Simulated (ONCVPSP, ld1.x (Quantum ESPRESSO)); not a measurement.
**Pseudopotentials across the periodic table**

Generated with ld1.x 7.5 (TM, RRKJ, ultrasoft, PAW), atompaw 4.2 or ONCVPSP 4.0.1. The cutoff is in Ry: for ld1.x and atompaw files where the sum of valence levels is converged to 10 mRy in a Bessel basis, for ONCV files where the hardest occupied wave has 1 mHa per electron of residual kinetic energy. The error is the largest all-electron minus pseudo excitation energy over each file’s own test configurations (ionisations up to +4, promotions, holes and added fractions of an electron), all of which were solved. The labels leave out finer settings (local radius, basis sizes, second energies), which also bear on the numbers. Spin-polarised tests are not counted. The rows are a selection from randomly drawn settings: files with unsolved tests, undetermined cutoffs or missed reference levels are left out.

| element | potential | cutoff (Ry) | largest error (meV) | bound ghosts |
| --- | --- | --- | --- | --- |
| Mg | ONCV, PBE, scalar-relativistic, rc 1.00/1.15/1.15 (spd), local smoothed, core correction yes, reference 2s2 2p6 3s2, qcut 10.5/13.8/9.3, projectors 2/3/2 | 131 | -1.3 | none |
| P | TM, PBEsol, scalar-relativistic, rc 1.65/1.70/1.55 (spd), local s, core correction yes, reference 3s2 3p1 | 30 | +27 | none |
| Sc | ONCV, LDA (Perdew-Wang 92), scalar-relativistic, rc 2.05/1.60/1.75 (spd), local smoothed, core correction no, reference 3s2 3p6 3d1 4s1.5 4p0.5, qcut 7/9.2/7.7, projectors 2/2/2 | 50 | -1.8 | none |
| Rh | RRKJ, LDA (PZ), scalar-relativistic, rc 1.05/0.95/1.30 (spd), local smoothed, core correction no, reference 4s2 4p6 4d7 5s0 5p0 | 160 | -24 | none |
| Sb | ONCV, PBE, scalar-relativistic, rc 1.15/1.55/1.15 (spd), local smoothed, core correction yes, reference 4s2 4p6 4d10 5s1.75 5p3.25, qcut 9.7/7.7/15.9, projectors 2/2/2 | 95 | -5.7 | none |
| Au | ONCV, PBE, fully relativistic, rc 1.00/1.05/1.45 (spd), local smoothed, core correction no, reference 5s2 5p6 5d9.5, qcut 7.1/8.6/6.8, projectors 3/2/2 | 218 | +0.5 | none |
| Tl | TM, PBE, fully relativistic, rc 1.60/2.12 (sp), local s, core correction yes, reference 6s2 6p1 | 35 | -393 | none |

(1) Fill in the row for Pu: ONCV, PBE, scalar-relativistic, rc 2.35/2.55/2.70/1.90 (spdf), local smoothed, core correction yes, reference 5f6 6s2 6p6, qcut 4.2/6.7/3.6/10.2, projectors 2/3/1/2.

Results:

(1) cutoff 73 Ry, largest error +120 meV, bound ghosts: none.

Time and hardware: 8 timed runs behind this needed 1.8 to 8.8 s of wall time each (median 5.4 s), on one thread (processor not recorded).
